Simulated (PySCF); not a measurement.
The same groups moved round the core (styrene silyl+mercapto). All species are isolated molecules in the gas phase. One relaxed conformer stands for each flexible species; it need not be the lowest. Strings in code marks are SMILES.

The four lowest singlet excitations (Tamm–Dancoff). Calculation: PBE-D3(BJ)/def2-TZVP // B3LYP-D3(BJ)/def2-SVP (PySCF 2.14.0). Excitations are Tamm–Dancoff values on a coarser integration grid. The basis has no diffuse functions, so Rydberg states are missing or too high.

```csv
state,energy (eV),wavelength (nm),oscillator strength
S1,3.87,320,0.116
S2,4.12,301,0.262
S3,4.39,282,0.026
S4,4.89,254,0.134
```

Q: Name which member gives these states.
A) `C=C(S)c1ccc([SiH3])cc1` (C–C–S–H torsion -11°, S–C–C–C torsion -38°)
B) `C=Cc1ccc([SiH3])cc1S` (C–C–C–C torsion 32°, C–C–S–H torsion 44°)
C) `C=C(S)c1cccc([SiH3])c1` (C–C–S–H torsion 11°, S–C–C–C torsion 39°)
D) `C=Cc1ccc(S)c([SiH3])c1` (C–C–C–C torsion 0°, C–C–S–H torsion -24°)

A: D, `C=Cc1ccc(S)c([SiH3])c1` (C–C–C–C torsion 0°, C–C–S–H torsion -24°)
